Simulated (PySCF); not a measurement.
Isomers C$_{6}$H$_{6}$NO$_{2}$P:

A. `n1c(OC)c(C=O)cpc1`
B. SMILES COC(=O)c1ccpcn1
C. `COC(=O)c1cnccp1`
D. `COC(=O)c1cncpc1`
E. `InChI=1S/C6H6NO2P/c1-9-6-5(4-8)10-3-2-7-6/h2-4H,1H3`

Spectrum 1. ¹H NMR (300 MHz, computed): δ 10.85 (m, 1H), 9.99 (m, 1H), 8.82 (m, 1H), 4.22 (s, 3H). ¹³C{¹H} NMR (computed): δ 190.6 (CH), 177.0 (CH), 174.7 (C), 149.1 (C), 129.3 (CH), 54.5 (CH3).

Spectrum 2. ¹H NMR (300 MHz, computed): δ 10.93 (m, 1H), 10.75 (m, 1H), 9.89 (m, 1H), 4.22 (s, 3H). ¹³C{¹H} NMR (computed): δ 196.4 (CH), 178.8 (CH), 172.5 (C), 153.5 (CH), 126.7 (C), 54.5 (CH3).

Spectrum 3. ¹H NMR (300 MHz, computed): δ 10.78 (m, 1H), 10.52 (m, 1H), 10.35 (m, 1H), 4.35 (s, 3H). ¹³C{¹H} NMR (computed): δ 197.9 (CH), 191.8 (CH), 176.4 (CH), 170.8 (C), 122.3 (C), 56.2 (CH3).

Spectrum 4. ¹H NMR (300 MHz, computed): δ 10.08 (m, 1H), 9.44 (m, 1H), 8.98 (m, 1H), 4.17 (s, 3H). ¹³C{¹H} NMR (computed): δ 172.4 (C), 160.5 (CH), 159.0 (CH), 158.6 (CH), 157.6 (C), 53.6 (CH3).

Spectrum 5. ¹H NMR (300 MHz, computed): δ 10.84 (m, 1H), 8.94 (m, 1H), 8.57 (m, 1H), 4.27 (s, 3H). ¹³C{¹H} NMR (computed): δ 193.9 (CH), 172.0 (C), 159.0 (CH), 152.0 (C), 151.0 (CH), 55.8 (CH3).

- shielding tensors at PBE0/pcSseg-1 (GIAO)
- GFN2-xTB geometry
- run in PySCF 2.14.0 with density-fitted response routines
- one computed conformer, fast rotation and ring inversion assumed for equivalent nuclei, non-relativistic Hamiltonian, gas phase

Scale: ¹H (σ = 31.72 ppm), ¹³C (σ = 186.93 ppm) against TMS (reference shieldings calculated alike). Splittings of carbon signals by F and P are missing where no couplings were computed. Where no couplings were computed, multiplicities follow the n + 1 count of equivalent neighbours, and m marks all less simple cases (inequivalent or close neighbours, rings, F or P nearby). Shifts are as computed. Against solution values, carbons near 30 ppm lie about +3 ppm off and those near 130 ppm about +5 ppm. Of 1211 compounds with measured shifts, 218 miss one by over three times the rms of a fit or turn the order of signals round; such compounds aren't used in these exercises.

Question: Match each spectrum to its structure.

Answer: 1–B, 2–D, 3–A, 4–C, 5–E.

- Spectrum 1 (B): 6 ¹³C signals; δC 190.6 is an aromatic CH next to a ring nitrogen; δC 174.7 is an ester carbonyl carbon.
- Spectrum 2 (D): 6 ¹³C signals; δC 196.4 is an aromatic CH next to a ring nitrogen; δC 172.5 is an ester carbonyl carbon.
- Spectrum 3 (A): 6 ¹³C signals; δC 197.9 is an aromatic CH next to a ring nitrogen; δC 191.8 is an aldehyde carbonyl carbon.
- Spectrum 4 (C): 6 ¹³C signals; δC 172.4 is an ester carbonyl carbon; δC 160.5 is an aromatic CH next to a ring nitrogen.
- Spectrum 5 (E): 6 ¹³C signals; δC 193.9 is an aldehyde carbonyl carbon; δC 172.0 is an aromatic carbon bearing oxygen.

Run times: 5 timed runs behind this (PBE0/pcSseg-1 NMR shielding; inputs of 16 atoms) took 35 s to 2.1 min of wall time each (median 1.8 min), on one thread of Arm Neoverse N1 or Arm Neoverse V1 (where recorded). Some hosts were shared with other jobs.
